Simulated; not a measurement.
Cost and result for the atomization energy of C₂H₆BNOS, SMILES `CC(=N)SBO` (12 atoms, 11 bonds).

```xyz
12

C    -0.4998   -1.5105   -0.0115
C     0.8337   -0.8568    0.1127
N     1.8812   -1.5448    0.2494
S     0.9500    0.9358    0.0646
B    -0.7192    1.6165   -0.1195
O    -0.8929    2.9551   -0.1810
H    -1.1669   -1.1940    0.7926
H    -0.3535   -2.5885    0.0357
H    -0.9794   -1.2445   -0.9554
H     2.7209   -0.9722    0.3228
H    -1.6869    0.9271   -0.1893
H    -0.0872    3.4767   -0.1210
```

Charge 0, multiplicity 1. The geometry is a stationary point of PBE0-D4/def2-TZVP. It is one conformer, not always the lowest. Program: an electronic-structure code. All runs use 4 threads of an Arm Neoverse V1 on a shared host. Times are those of one run each, without the atoms' runs, and a repeat can differ threefold. Electronic energies, without spin–orbit coupling; frozen cores. CCSD(T)/CBS adds CCSD(T) − MP2 in def2-TZVPP to the MP2 limit, and its time is that of the two runs behind it. T1 = 0.014. B3LYP takes the VWN-RPA correlation (the form of Gaussian; ORCA's B3LYP/G).

CCSD(T)/CBS is a level of theory with its own doubt, some kJ/mol a heavy atom from the limit and from the frozen cores, so smaller differences don't rank the functionals.

| level | functions | wall time |
| --- | --- | --- |
| PBE-D4/def2-TZVPP (with forces) | 281 | 3.1 s |
| PBE0-D4/def2-TZVPP | 281 | 3.8 s |
| r2SCAN-D4/def2-TZVPP (with forces) | 281 | 6 s |
| B3LYP-D4/def2-TZVPP (with forces) | 281 | 6.5 s |
| B2PLYP/def2-TZVPP | 281 | 7.5 s |
| ωB97X-V/def2-TZVPP | 281 | 9.5 s |
| ωB97M-V/def2-TZVPP (with forces) | 281 | 15 s |
| MP2/def2-QZVPP | 535 | 35 s |
| CCSD(T)/def2-TZVPP | 281 | 5.2 min |
| CCSD(T)/CBS(def2) | – | 5.8 min |

Problem. What atomization energy does each give, and how far from CCSD(T)/CBS? (An estimate is asked.)

Solution. The calculation gave: 
| level | atomization (kcal/mol) | difference from CCSD(T)/CBS | per bond |
| --- | --- | --- | --- |
| PBE-D4/def2-TZVPP (with forces) | 1180.9 | 40.9 | 3.7 |
| PBE0-D4/def2-TZVPP | 1151.5 | 11.5 | 1.0 |
| r2SCAN-D4/def2-TZVPP (with forces) | 1149.9 | 9.9 | 0.9 |
| B3LYP-D4/def2-TZVPP (with forces) | 1145.8 | 5.8 | 0.5 |
| B2PLYP/def2-TZVPP | 1132.6 | -7.4 | -0.7 |
| ωB97X-V/def2-TZVPP | 1145.7 | 5.7 | 0.5 |
| ωB97M-V/def2-TZVPP (with forces) | 1149.3 | 9.3 | 0.8 |
| MP2/def2-QZVPP | 1153.8 | 13.8 | 1.2 |
| CCSD(T)/def2-TZVPP | 1108.3 | -31.7 | -2.9 |
| CCSD(T)/CBS(def2) | 1140.0 | 0.0 | 0.0 |

The D4 term adds +10.1 kcal/mol with B3LYP and +5.3 kcal/mol with PBE0; it sums over pairs of atoms, weighted by their polarisabilities, and B3LYP, whose exchange is more repulsive, gets the larger term. From PBE to PBE0 (25 % exact exchange), in def2-TZVPP and without D4, the atomization energy moves by −28.4 kcal/mol: exact exchange takes away binding that semilocal exchange gives to molecules. In def2-TZVPP, CCSD(T) changes the Hartree–Fock value by +299.4 kcal/mol (the triples alone add +21.6 kcal/mol) and MP2 changes it by +326.2 kcal/mol; breaking electron pairs costs correlation energy, which Hartree–Fock lacks.
